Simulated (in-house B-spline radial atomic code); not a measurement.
## The californium ion Cf⁷⁺: [Rn] 5f4 8s1 (an excited or competing configuration)

Computed with an all-electron radial atomic-structure program (B-spline basis): Dirac-Hartree-Fock, average of configuration, Fermi nucleus of rms radius 5.84348 fm.

Z_r = [3n² - l(l+1)]/(2<r>); Z_e = n√(-2ε); the last column is Slater's effective charge. Values are occupation-weighted means over j. An effective charge above Z reflects the relativistic contraction of the inner shells.

```tsv
shell	electrons	ε (eV)	<r> (bohr)	Z_r	Z_e	Slater
1s	2	-136100	0.0124	120.96	100.02	97.70
2s	2	-26352	0.05115	117.31	88.02	93.85
2p	6	-21934	0.04843	103.24	80.30	93.85
3s	2	-6971.4	0.1335	101.13	67.91	86.75
3p	6	-5727.8	0.1382	90.48	61.55	86.75
3d	10	-4527.3	0.1279	82.07	54.72	76.85
4s	2	-1981.9	0.2884	83.21	48.28	70.25
4p	6	-1564.4	0.3103	74.11	42.89	70.25
4d	10	-1112.6	0.3236	64.89	36.17	58.85
4f	14	-680.6	0.3153	57.09	28.29	47.45
5s	2	-563.61	0.5905	63.51	32.18	40.35
5p	6	-424.8	0.658	55.47	27.94	40.35
5d	10	-264.74	0.7586	45.48	22.06	26.85
6s	2	-174.69	1.214	44.49	21.50	16.85
6p	6	-130.81	1.398	37.91	18.60	16.85
5f	4	-126.13	0.9604	32.80	15.22	18.95
8s	1	-42.194	3.947	24.32	14.09	8.00
```

The least bound orbital is 8s1/2 at -42.19 eV, and it is also the most diffuse (<r> = 3.947 bohr).

Spin-orbit splittings of the orbital energies (j = l + 1/2 above j = l - 1/2 when positive): 2p 5271 eV, 3p 1246 eV, 3d 241.2 eV, 4p 339.3 eV, 4d 61.26 eV, 4f 16.56 eV, 5p 86.98 eV, 5d 13.59 eV, 6p 20.33 eV, 5f 2.162 eV.

For the 1s electron the small component carries 14.8 % of the norm, the zero-frequency Breit interaction raises the level by 639.5 eV, self-energy by 455.3 eV, and vacuum polarisation lowers it by 125.2 eV.

Cost: the calculation behind this took 2.7 s on one thread (processor not recorded).
